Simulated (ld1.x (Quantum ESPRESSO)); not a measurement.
# Pseudopotential generation for Pu (Z = 94): TM, PBE, fully relativistic.

ld1.x (Quantum ESPRESSO) 7.5 was run on this input:

```
&input
   title='Pu', zed=94., rel=2, dft='PBE', iswitch=3,
   config='[Rn] 5f6 6d0 7s0.5 7p0', rel_dist='average',
   nld=7, rlderiv=3.85, eminld=-4.0, emaxld=5.0, deld=0.02
 /
 &inputp
   pseudotype=2, tm=.true., lloc=2,
   nlcc=.true., rcore=0.95,
   file_pseudopw='Pu.UPF', file_wfcaegen='ae.wfc', file_wfcncgen='nc.wfc', file_beta='beta', file_chi='chi'
 /
4
7S  1  0   0.50   0.00  3.35  3.35  0.0
6P  2  1   6.00   0.00  2.80  2.80  0.0
5F  4  3   6.00   0.00  1.65  1.65  0.0
6D  3  2   0.00   0.00  3.55  3.55  0.0
 &test
   configts(1)='5f6 6p6 6d0 7s0.5 7p0'
 /
```

Command:

```bash
ld1.x < Pu.in > Pu.out
```

Output (shortened: banner, matrices, multipoles, cross overlaps and the repeated all-electron block are left out):

```
Program LD1 v.7.5
     --------------------------- All-electron run ----------------------------

     Pu
     dirac relativistic calculation

     atomic number is 94.00
     dft =PBE   lsd =0 sic =0 latt =0  beta=0.20 tr2=1.0E-14
     Exchange-correlation= PBE
                           (   1   4   3   4   0   0   0)
     mesh =1293 r(mesh) = 100.15362 a.u. xmin = -7.00 dx = 0.01250
     1 Ry =  13.60569312 eV, c = 137.03599908

     n l j   nl                  e(Ry)          e(Ha)          e(eV)
     Spin orbit split results
     1 0 0.5 1S 1( 2.00)     -8975.1092     -4487.5546   -122112.5819
     2 0 0.5 2S 1( 2.00)     -1690.2998      -845.1499    -22997.7004
     2 1 0.5 2P 1( 2.00)     -1630.4545      -815.2273    -22183.4641
     2 1 1.5 2P 1( 4.00)     -1316.9763      -658.4881    -17918.3748
     3 0 0.5 3S 1( 2.00)      -430.0245      -215.0123     -5850.7820
     3 1 0.5 3P 1( 2.00)      -402.9373      -201.4687     -5482.2419
     3 1 1.5 3P 1( 4.00)      -330.2889      -165.1445     -4493.8099
     4 0 0.5 4S 1( 2.00)      -111.3623       -55.6812     -1515.1618
     4 1 0.5 4P 1( 2.00)       -99.1012       -49.5506     -1348.3401
     4 1 1.5 4P 1( 4.00)       -79.9553       -39.9777     -1087.8475
     3 2 1.5 3D 1( 4.00)      -287.9956      -143.9978     -3918.3791
     3 2 2.5 3D 1( 6.00)      -273.4476      -136.7238     -3720.4440
     5 0 0.5 5S 1( 2.00)       -25.3730       -12.6865      -345.2178
     5 1 0.5 5P 1( 2.00)       -20.5442       -10.2721      -279.5175
     5 1 1.5 5P 1( 4.00)       -15.8984        -7.9492      -216.3087
     4 2 1.5 4D 1( 4.00)       -60.6140       -30.3070      -824.6949
     4 2 2.5 4D 1( 6.00)       -57.1202       -28.5601      -777.1602
     6 0 0.5 6S 1( 2.00)        -4.2943        -2.1472       -58.4270
     5 2 1.5 5D 1( 4.00)        -8.8643        -4.4321      -120.6048
     5 2 2.5 5D 1( 6.00)        -8.1745        -4.0872      -111.2197
     4 3 2.5 4F 1( 6.00)       -31.6756       -15.8378      -430.9678
     4 3 3.5 4F 1( 8.00)       -30.7481       -15.3741      -418.3494
     6 1 0.5 6P 1( 2.00)        -2.9084        -1.4542       -39.5704
     6 1 1.5 6P 1( 4.00)        -2.1806        -1.0903       -29.6690
     5 3 2.5 5F 1( 2.57)        -0.8831        -0.4415       -12.0150
     5 3 3.5 5F 1( 3.43)        -0.8077        -0.4038       -10.9889
     6 2 1.5 6D 1( 0.00)        -0.7539        -0.3769       -10.2572
     6 2 2.5 6D 1( 0.00)        -0.7098        -0.3549        -9.6571
     7 0 0.5 7S 1( 0.50)        -0.8605        -0.4303       -11.7081
     7 1 0.5 7P 1( 0.00)        -0.6047        -0.3023        -8.2270
     7 1 1.5 7P 1( 0.00)        -0.5237        -0.2618        -7.1252
     Averaged results
     1 0     1S 1( 2.00)     -8975.1092     -4487.5546   -122112.5819
     2 0     2S 1( 2.00)     -1690.2998      -845.1499    -22997.7004
     2 1     2P 1( 6.00)     -1421.4690      -710.7345    -19340.0712
     3 0     3S 1( 2.00)      -430.0245      -215.0123     -5850.7820
     3 1     3P 1( 6.00)      -354.5051      -177.2525     -4823.2872
     4 0     4S 1( 2.00)      -111.3623       -55.6812     -1515.1618
     4 1     4P 1( 6.00)       -86.3373       -43.1686     -1174.6784
     3 2     3D 1(10.00)      -279.2668      -139.6334     -3799.6180
     5 0     5S 1( 2.00)       -25.3730       -12.6865      -345.2178
     5 1     5P 1( 6.00)       -17.4470        -8.7235      -237.3783
     4 2     4D 1(10.00)       -58.5177       -29.2589      -796.1741
     6 0     6S 1( 2.00)        -4.2943        -2.1472       -58.4270
     5 2     5D 1(10.00)        -8.4504        -4.2252      -114.9737
     4 3     4F 1(14.00)       -31.1456       -15.5728      -423.7573
     6 1     6P 1( 6.00)        -2.4232        -1.2116       -32.9694
     5 3     5F 1( 6.00)        -0.8400        -0.4200       -11.4287
     6 2     6D 1( 0.00)        -0.7274        -0.3637        -9.8972
     7 0     7S 1( 0.50)        -0.8605        -0.4303       -11.7081
     7 1     7P 1( 0.00)        -0.5507        -0.2753        -7.4925

     final scf error:  6.2E-15 reached in  31 iterations

     Etot =  -59383.209172 Ry,  -29691.604586 Ha, -807949.720648 eV

     Ekin =   73800.109015 Ry,   36900.054508 Ha, 1004101.635706 eV
     Encl = -154208.046522 Ry,  -77104.023261 Ha,-2098107.358074 eV
     Eh   =   22021.313636 Ry,   11010.656818 Ha,  299615.235503 eV
     Exc  =    -996.585302 Ry,    -498.292651 Ha,  -13559.233783 eV

     normalization and overlap integrals

     s(1S/1S) =  1.000000  <r> =   0.0132  <r2> =    0.0002  r(max) =   0.0078
     s(2S/2S) =  1.000000  <r> =   0.0546  <r2> =    0.0036  r(max) =   0.0465
     s(2P/2P) =  1.000000  <r> =   0.0441  <r2> =    0.0025  r(max) =   0.0340
     s(2P/2P) =  1.000000  <r> =   0.0546  <r2> =    0.0036  r(max) =   0.0426
     s(3S/3S) =  1.000000  <r> =   0.1424  <r2> =    0.0234  r(max) =   0.1329
     s(3P/3P) =  1.000000  <r> =   0.1336  <r2> =    0.0210  r(max) =   0.1233
     s(3P/3P) =  1.000000  <r> =   0.1525  <r2> =    0.0271  r(max) =   0.1415
     s(4S/4S) =  1.000000  <r> =   0.3089  <r2> =    0.1079  r(max) =   0.2957
     s(4P/4P) =  1.000000  <r> =   0.3069  <r2> =    0.1074  r(max) =   0.2921
     s(4P/4P) =  1.000000  <r> =   0.3440  <r2> =    0.1344  r(max) =   0.3268
     s(3D/3D) =  1.000000  <r> =   0.1313  <r2> =    0.0202  r(max) =   0.1088
     s(3D/3D) =  1.000000  <r> =   0.1369  <r2> =    0.0219  r(max) =   0.1130
     s(5S/5S) =  1.000000  <r> =   0.6398  <r2> =    0.4577  r(max) =   0.6106
     s(5P/5P) =  1.000000  <r> =   0.6641  <r2> =    0.4954  r(max) =   0.6261
     s(5P/5P) =  1.000000  <r> =   0.7437  <r2> =    0.6209  r(max) =   0.7006
     s(4D/4D) =  1.000000  <r> =   0.3398  <r2> =    0.1330  r(max) =   0.3148
     s(4D/4D) =  1.000000  <r> =   0.3508  <r2> =    0.1415  r(max) =   0.3228
     s(6S/6S) =  1.000000  <r> =   1.4198  <r2> =    2.2534  r(max) =   1.2927
     s(5D/5D) =  1.000000  <r> =   0.8284  <r2> =    0.7797  r(max) =   0.7458
     s(5D/5D) =  1.000000  <r> =   0.8566  <r2> =    0.8338  r(max) =   0.7743
     s(4F/4F) =  1.000000  <r> =   0.3379  <r2> =    0.1335  r(max) =   0.2744
     s(4F/4F) =  1.000000  <r> =   0.3433  <r2> =    0.1376  r(max) =   0.2778
     s(6P/6P) =  1.000000  <r> =   1.5916  <r2> =    2.8507  r(max) =   1.4109
     s(6P/6P) =  1.000000  <r> =   1.8430  <r2> =    3.8272  r(max) =   1.6188
     s(5F/5F) =  1.000000  <r> =   1.3772  <r2> =    2.3840  r(max) =   0.9819
     s(5F/5F) =  1.000000  <r> =   1.4298  <r2> =    2.5902  r(max) =   1.0067
     s(6D/6D) =  1.000000  <r> =   2.8443  <r2> =    9.4081  r(max) =   2.2687
     s(6D/6D) =  1.000000  <r> =   2.9877  <r2> =   10.3732  r(max) =   2.3850
     s(7S/7S) =  1.000000  <r> =   3.6376  <r2> =   14.7823  r(max) =   3.2194
     s(7P/7P) =  1.000000  <r> =   4.4029  <r2> =   21.6736  r(max) =   3.8834
     s(7P/7P) =  1.000000  <r> =   4.9546  <r2> =   27.3630  r(max) =   4.4558

     ------------------------ End of All-electron run ------------------------

     --------------------- Generating NC pseudopotential ---------------------

      Generating local pot.: lloc=2, j= 1.50, matching radius rcloc =   3.5500

      Generating local pot.: lloc=2, j= 2.50, matching radius rcloc =   3.5500

      Computing core charge for nlcc:

       r > 0.96 : true rho core
       r < 0.96 : rho core = a sin(br)/r    a=  36.65  b=   2.67

      Integrated core pseudo-charge :  19.78

     Fully relativistic calculation: |psi|^2

     Wfc 7S LC norm =  0.99995283 SC norm =  0.00004547 missing  0.00000170

     Wfc 6P LC norm =  0.99975262 SC norm =  0.00024737 missing  0.00000001

     Wfc 6P LC norm =  0.99981660 SC norm =  0.00018329 missing  0.00000011

     Wfc 5F LC norm =  0.99966192 SC norm =  0.00033807 missing  0.00000000

     Wfc 5F LC norm =  0.99968092 SC norm =  0.00031885 missing  0.00000023

      Wfc   7S  rcut= 3.342  Using Troullier-Martins method

      Wfc   6P  rcut= 2.806  Using Troullier-Martins method

      Wfc   6P  rcut= 2.806  Using Troullier-Martins method

      Wfc   5F  rcut= 1.660  Using Troullier-Martins method

      Wfc   5F  rcut= 1.660  Using Troullier-Martins method

     ------------------- End of pseudopotential generation -------------------

     Computing logarithmic derivative in   3.85926
     Computing logarithmic derivative in   3.85926
     Computing the partial wave expansion
     R is outside the sphere for l=    0 j= 0.50
     R is outside the sphere for l=    1 j= 0.50
     R is outside the sphere for l=    1 j= 1.50
       no projector for channel:   2
       no projector for channel:   2
     R is outside the sphere for l=    3 j= 2.50
     R is outside the sphere for l=    3 j= 3.50

     ---------------------- Testing the pseudopotential ----------------------

     Pu
     dirac relativistic calculation

     atomic number is 94.00   valence charge is 14.00
     dft =PBE   lsd =0 sic =0 latt =0  beta=0.20 tr2=1.0E-14
     mesh =1293 r(mesh) = 100.15362 xmin = -7.00 dx = 0.01250

     n l  j  nl             e AE (Ry)       e PS (Ry)    De AE-PS (Ry)
     4 3 2.5 5F   1( 2.57)       -0.88309       -0.88306       -0.00003
     4 3 3.5 5F   1( 3.43)       -0.80767       -0.80768        0.00001
     2 1 0.5 6P   1( 2.00)       -2.90837       -2.90837       -0.00000
     2 1 1.5 6P   1( 4.00)       -2.18063       -2.18063        0.00000
     3 2 1.5 6D   1( 0.00)       -0.75389       -0.72651       -0.02738  !
     3 2 2.5 6D   1( 0.00)       -0.70979       -0.72651        0.01673  !
     1 0 0.5 7S   1( 0.50)       -0.86053       -0.86053        0.00000
     3 1 0.5 7P   1( 0.00)       -0.60467       -0.61234        0.00767  !
     3 1 1.5 7P   1( 0.00)       -0.52370       -0.53342        0.00972  !

     eps = 2.5E-16  iter = 10

     Etot =  -59383.209172 Ry,  -29691.604586 Ha, -807949.720648 eV
     Etotps =  -147.616796 Ry,     -73.808398 Ha,   -2008.428828 eV

     Ekin =      82.565670 Ry,      41.282835 Ha,    1123.363169 eV
     Encl =    -199.255343 Ry,     -99.627672 Ha,   -2711.007055 eV
     Ehrt =      86.163890 Ry,      43.081945 Ha,    1172.319441 eV
     Ecxc =     -62.788943 Ry,     -31.394471 Ha,    -854.287084 eV
     (Ecc =     -43.524972 Ry,     -21.762486 Ha,    -592.187415 eV)
     Epseu=     -54.302070 Ry,     -27.151035 Ha,    -738.817300 eV

     ---------------------- End of pseudopotential test ----------------------
```

Note: ghost state, extra bound levels that the all-electron valence spectrum of the same l lacks: s at -17.7 eV. A true bound ghost makes a file unfit for plane-wave use.

Generation and configuration tests took about 5.5 s on one core of a shared server CPU.
